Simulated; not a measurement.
Program: an electronic-structure code. Geometries: PBE0-D4/def2-TZVP. ΔE: electronic, gas phase. CCSD(T)/CBS is the MP2 limit (def2-TZVPP, def2-QZVPP) plus CCSD(T) − MP2 in def2-TZVPP, frozen cores. This one scheme is used for every species. Functionals use def2-TZVPP. B3LYP here is the variant with VWN-RPA as its local correlation; programs differ in this. For Se outer-core shells are correlated without core-valence functions, which leaves a few kJ/mol of doubt a bond. Scalar relativity is left out up to krypton. One conformer a species, not always the lowest.

`C[SeH]` + `C=CCN` → `C=CC(N)[SeH]` + CH₄  (formal exchange of groups at the Se–C bond)

CCSD(T)/CBS gives -0.29 eV.

Another level gave -0.23 eV. Which?
A. PBE0/def2-TZVPP
B. MP2/def2-TZVPP
C. HF/def2-TZVPP
D. B3LYP-D4/def2-TZVPP

A. PBE0 -0.23, HF/def2-TZVPP -0.10, B3LYP-D4 -0.30, MP2/def2-TZVPP -0.35 eV.

Largest T1 diagnostic among the species: 0.010.

In def2-TZVPP, CCSD(T) changes the Hartree–Fock value by −0.19 eV (the triples alone add −0.04 eV) and MP2 changes it by −0.25 eV. The D4 term adds −0.09 eV with B3LYP and −0.05 eV with PBE0; it sums over pairs of atoms, weighted by their polarisabilities, and B3LYP, whose exchange is more repulsive, gets the larger term.

CCSD(T)/CBS has its own doubt, a few kJ/mol and more with outer-core shells, so smaller differences from it don't rank the levels.

Wall times of runs on species here (5 to 12 atoms): PBE0-D4/def2-TZVPP single point (4 runs), 0.25 to 1.9 s each on 2 to 4 threads; PBE0-D4/def2-TZVP vibrational analysis (3 runs), 1.7 to 86 s each on 2 threads. The processor was AMD EPYC 9B45 (where recorded). Some hosts were shared, so the times are rough. The program was a development build.
